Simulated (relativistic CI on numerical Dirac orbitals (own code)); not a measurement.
Radial Dirac CI calculation of Bi⁷⁷⁺: levels, rates and radial parameters.

Command:

```sh
python run_levels.py task.json out
```

Input:

```
atom Bi  Z=83  charge=77  electrons=6
nucleus A=209  rms_radius_fm=5.5211
hamiltonian dirac-coulomb  breit=on  qed=on  c_scale=1
orbitals kli  potential=per-configuration
slater_scale 1
correlation none
mixing on
configurations
  [He] 2s2 2p2
  [He] 2s 2p3
  [He] 2p4
  [He] 2s2 2p 3s
  [He] 2p3 3s
  [He] 2p3 3p
  [He] 2s2 2p 3p
  [He] 2p3 3d
  [He] 2s2 2p 3d
  [He] 2s 2p2 3s
  [He] 2s 2p2 3p
  [He] 2s 2p2 3d
  [He] 2s2 2p 4s
  [He] 2s2 2p 4p
  [He] 2s2 2p 4d
  [He] 2s2 2p 4f
  [He] 2s2 3s2
  [He] 2s2 3s 3p
  [He] 2s 2p2 4s
  [He] 2s2 3s 3d
  [He] 2s2 2p 5s
  [He] 2s2 3p2
  [He] 2s2 2p 5p
  [He] 2s 2p2 4p
  [He] 2s2 2p 5d
  [He] 2s2 2p 5f
  [He] 2s2 2p 5g
  [He] 2s 2p2 4d
  [He] 2s 2p2 4f
  [He] 2s2 3p 3d
  [He] 2s 2p 3s2
  [He] 2s2 3d2
  [He] 2s 2p 3s 3p
  [He] 2s 2p 3s 3d
  [He] 2s 2p 3p2
  [He] 2s 2p 3p 3d
  [He] 2s 2p2 5s
  [He] 2s 2p2 5p
  [He] 2p2 3s2
  [He] 2s 2p2 5d
end
```

Hardware: one thread of AMD EPYC 7R13, on a shared host. Rates were computed among at most 500 levels.

(1) How large is the problem, and how long does it take?

Results:

(1) 910 determinants at the lowest M give 910 levels; 242 SCF iterations in all; about 5.4 s of CPU and 0.15 GiB at the peak.
